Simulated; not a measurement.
Species: the berkelium ion Bk83+. Configuration: [Ne] 3s2 3p2.

All-electron calculation, non-relativistic Kohn-Sham, PBE, spin-polarised, spherical densities, point nucleus; open shells are filled with parallel spins first (spin-orbit coupling, left out, can overturn this in heavy ions); relativity is left out, which matters for an element this heavy. Program: a radial shooting solver on a logarithmic mesh with Libxc functionals.

Energy parts (eV):
| part | energy |
|---|---|
| total | -536105.51 |
| kinetic | 536089.03 |
| electron-nucleus | -1104218.09 |
| Hartree | 37116.76 |
| exchange-correlation | -5093.20 |

Orbitals (lengths in bohr, moments of r in powers of bohr; r(max) is where P^2 peaks; r(90%) holds 90 % of the orbital's charge):
orbital  occ.  eigenvalue (eV)   r(max)  r(90%)
1s up       1        -120092.8  0.01035  0.0277
1s down     1        -120082.9  0.01035  0.0277
2s up       1        -27224.51  0.05555  0.0981
2s down     1        -27216.63  0.05555  0.0981
2p up       3        -26725.94  0.04293  0.0869
2p down     3        -26715.23  0.04294  0.0869
3s up       1        -11492.24   0.1432   0.215
3s down     1        -11457.64   0.1432   0.216
3p up       2        -11302.54   0.1332   0.206
3p down     0        -11267.29   0.1332   0.206

The highest occupied level is 3p up at -11302.5 eV. Virial ratio -V/T = 2.00003. The density falls to 0.001 e/bohr^3 at r = 0.44 bohr. Summed over all electrons, <r^2> = 0.1273 bohr^2, which gives a Langevin (diamagnetic) susceptibility term of -0.101 x 10^-6 cm^3/mol. The electron density at the nucleus is 6.597e+05 e/bohr^3. For comparison, the ionisation energy in NIST's Atomic Spectra Database is 13090 eV (theoretical). In exact Kohn-Sham theory the highest level is minus the ionisation energy, but local and semilocal functionals leave it too shallow, through self-interaction and a potential that decays too fast; potentials with the right tail come closer.

Time and hardware: the run behind this took 0.08 s on one thread (processor not recorded).
